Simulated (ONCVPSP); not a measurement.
An odd input for ONCVPSP 4.0.1 (Ce)

Command:

```bash
oncvpsp.x < Ce.dat > Ce.out
```

Input:

```
# ATOM AND REFERENCE CONFIGURATION
# atsym  z   nc   nv     iexc    psfile
  Ce 58.00   10    4  -116133      upf
#
#   n    l    f
    1    0    2.00
    2    0    2.00
    2    1    6.00
    3    0    2.00
    3    1    6.00
    3    2   10.00
    4    0    2.00
    4    1    6.00
    4    2   10.00
    5    0    2.00
    4    3    1.00
    5    1    6.00
    5    2    1.00
    6    0    2.00
#
# PSEUDOPOTENTIAL AND OPTIMIZATION
# lmax
    3
#
#   l,   rc,      ep,       ncon, nbas, qcut
    0    3.50    0.00    4    9    1.40
    1    2.85    0.00    4    7   40.00
    2    3.55    0.00    4    9    5.00
    3    0.90    0.00    5    8   10.60
#
# LOCAL POTENTIAL
# lloc, lpopt,  rc(5),   dvloc0
    4    5    0.85    0.00
#
# VANDERBILT-KLEINMAN-BYLANDER PROJECTORs
# l, nproj, debl
    0    2    1.60
    1    2    1.70
    2    2    4.00
    3    3    3.60
#
# MODEL CORE CHARGE
# icmod, fcfact, rcfact
    1    0.65    0.00
#
# LOG DERIVATIVE ANALYSIS
# epsh1, epsh2, depsh
   -2.00    5.00    0.02
#
# OUTPUT GRID
# rlmax, drl
    6.00    0.01
#
# TEST CONFIGURATIONS
# ncnf
    4
# nvcnf
#   n    l    f
    4
    4    3    1.00
    5    1    6.00
    5    2    1.00
    6    0    1.00
#
    4
    4    3    1.00
    5    1    6.00
    5    2    1.00
    6    0    0.00
#
    4
    4    3    1.00
    5    1    6.00
    5    2    0.00
    6    0    0.00
#
    4
    4    3    1.00
    5    1    6.00
    5    2    0.00
    6    0    2.00
#
```

This is an input that runs to its end, with one change: qcut of l = 1 set to 40.00. The unchanged file is no sound one. Note: ghosts flagged at negative energy: s at -462.5 eV, s at -69.1 eV, p at -109.5 eV, f at -165.9 eV; GHOST(+) flagged for s at 63.6 eV, d at 115.0 eV. A true bound ghost makes a file unfit for plane-wave use.

Q: How does the run end?

A: The program stops during the generation: "ERROR pspot: first pseudo wave function has node, program will stop".

```
    Fraction of norm inside rc  0.306506
    Optimizing pswf for qcut=   1.40 a_B^-1,  ecut=   0.98 Ha
    Residual kinetic energy error=  4.90D-03 Ha

    Energy error per electron        Cutoff
         Ha          eV             Ha
         0.01000     0.27211        0.69
         0.00100     0.02721        2.69
         0.00010     0.00272       15.75
         0.00001     0.00027       19.40

Calculating optimized projector #   2

 for l=   0

    Fraction of norm inside rc  0.220059
    Optimizing pswf for qcut=   1.40 a_B^-1,  ecut=   0.98 Ha
    Residual kinetic energy error=  3.02D-01 Ha

    Energy error per electron        Cutoff
         Ha          eV             Ha
         0.01000     0.27211        4.95
         0.00100     0.02721       16.04
         0.00010     0.00272       23.35
         0.00001     0.00027       26.01

   Wellstate for l =  1  n =  7
     eigenvalue =   0.8465
     asymptotic potential =   1.3465
     half-point radius =  5.4259

Calculating optimized projector #   1

 for l=   1

    Fraction of norm inside rc  0.946557
    Optimizing pswf for qcut=  40.00 a_B^-1,  ecut= 800.00 Ha
    Residual kinetic energy error= -1.10-309 Ha
 ERROR pspot:  first pseudo wave function has node,          program will stop
 ERROR pspot: try changing psp parameters for this l
```

Of two timed runs behind this (1 unconverged or failed), the shorter lasted 1.7 s of wall time and the longer 14 s, on one thread (processor not recorded).
